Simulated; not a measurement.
Input:

Input:
```yaml
crystal:
  periodic: [false, false, false]
  atoms:
    - {symbol: C, position_ang: [-2.43277278, 0.10579874, -0.05190472]}
    - {symbol: C, position_ang: [-0.99922782, 0.58830399, -0.06370154]}
    - {symbol: C, position_ang: [-0.11162489, -0.35959088, 0.02596769]}
    - {symbol: Cl, position_ang: [1.76201171, -0.03261829, 0.03417021]}
    - {symbol: H, position_ang: [-2.95616935, 0.42684390, -0.96185182]}
    - {symbol: H, position_ang: [-2.98740826, 0.56219915, 0.77821323]}
    - {symbol: H, position_ang: [-2.57697373, -0.99583124, 0.03119948]}
    - {symbol: H, position_ang: [-0.17189485, -1.44577189, 0.10937695]}
basis:
  gaussian:
    orbitals: STO-3G
hamiltonian:
  xc: {name: PBE0}
total_charge: -1
```

**Question.** What final total energy does it print?

**Answer.** -570.03542 Eh (PBE0/STO-3G). The basis has 28 functions.
